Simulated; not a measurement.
Consider the redistribution: `N[SiH](F)CF` + `B[SiH2][SiH](C)N` → `C[Si@H](N)[Si@@H](N)F` + `B[SiH2]CF`.

Computed with an electronic-structure code on PBE0-D4/def2-TZVP structures; ΔE is electronic, products minus reactants. CCSD(T)/CBS adds triple-zeta CCSD(T) − MP2 to the extrapolated MP2 energy (def2 sets, frozen cores). DFT in def2-TZVPP. B3LYP here is the variant with VWN-RPA as its local correlation; programs differ in this. Each species was taken in one conformer, which may not be the lowest.

`N[SiH](F)CF`:

```xyz
10

N    -0.669    1.093    0.937
Si    0.265   -0.285    0.635
F     1.825   -0.122    0.972
C     0.117   -0.646   -1.210
F     0.137    0.555   -1.922
H    -0.889    1.410    1.866
H    -0.701    1.838    0.261
H    -0.199   -1.414    1.474
H    -0.825   -1.157   -1.436
H     0.938   -1.271   -1.577
```

`B[SiH2][SiH](C)N`:

```xyz
15

B    -2.116   -0.446   -1.006
Si   -1.122    1.226   -0.650
Si    0.914    0.426    0.295
C     0.537   -0.684    1.749
N     1.935   -0.409   -0.820
H    -1.911   -1.087   -1.997
H    -2.836   -0.928   -0.180
H    -1.772    2.140    0.334
H    -0.757    2.008   -1.867
H     1.683    1.629    0.726
H    -0.120   -0.179    2.462
H     0.032   -1.597    1.424
H     1.458   -0.967    2.263
H     2.463    0.133   -1.486
H     1.611   -1.263   -1.248
```

`C[Si@H](N)[Si@@H](N)F`:

Z-matrix (Å, degrees):
```
C
Si 1 1.869
H 1 1.094 2 111.0
H 1 1.092 2 110.8 3 120.6
H 1 1.093 2 110.6 3 -119.3
N 2 1.737 1 108.0 3 -60.7
Si 2 2.343 1 111.4 3 -174.3
H 2 1.498 1 108.0 3 63.7
H 6 1.009 2 118.1 1 -177.2
H 6 1.010 2 118.3 1 46.7
N 7 1.702 2 105.2 1 64.8
F 7 1.617 2 108.4 1 -173.3
H 7 1.486 2 117.7 1 -55.1
H 11 1.008 7 119.9 2 36.3
H 11 1.006 7 123.5 2 -168.4
```

`B[SiH2]CF`:

```xyz
10

B     0.768   -0.407   -1.652
Si   -0.652   -0.029   -0.279
C     0.069    0.315    1.442
F    -0.934    0.575    2.370
H     0.445   -0.650   -2.778
H     1.939   -0.401   -1.409
H    -1.578   -1.195   -0.196
H    -1.447    1.155   -0.718
H     0.649   -0.543    1.801
H     0.742    1.179    1.418
```

```tsv
level	ΔE (kcal/mol)	difference from CCSD(T)/CBS
PBE0-D4	6.9	0.6
ωB97X-V	5.4	-0.9
B2PLYP	6.2	-0.1
PBE0	6.8	0.5
B3LYP	6.0	-0.3
SCS-MP2/def2-TZVPP	5.6	-0.7
CCSD/def2-TZVPP	6.0	-0.3
CCSD(T)/def2-TZVPP	6.4	0.1
MP2/def2-QZVPP	6.4	0.1
MP2/CBS(def2)	6.4	0.1
CCSD(T)/CBS	6.3	0
```

Largest T1 diagnostic among the species: 0.014.

In def2-TZVPP, CCSD(T) changes the Hartree–Fock value by +2.0 kcal/mol (the triples alone add +0.4 kcal/mol) and MP2 changes it by +2.0 kcal/mol.

CCSD(T)/CBS has its own doubt, a few kJ/mol and more with outer-core shells, so smaller differences from it don't rank the levels.

Wall-clock times of runs on species here (10 to 15 atoms): PBE0-D4/def2-TZVPP single point (4 runs), 1.3 to 3.1 s each on 2 to 4 threads, plus one NVIDIA H100 GPU for one of the runs; MP2/def2-QZVPP single point (4 runs), 4.2 to 21 s each on 2 to 4 threads, plus one NVIDIA H100 GPU for one of the runs; PBE0-D4/def2-TZVP relaxation (4 runs), 14 to 60 s each on 2 to 4 threads, plus one NVIDIA H100 GPU for one of the runs; PBE0-D4/def2-TZVP vibrational analysis (2 runs), 1.9 to 2.3 min each on 2 to 4 threads. They ran on various AMD EPYC, Arm Neoverse and Intel Xeon processors (where recorded). Some hosts and some GPUs were shared, so the times are rough. The program was a development build.
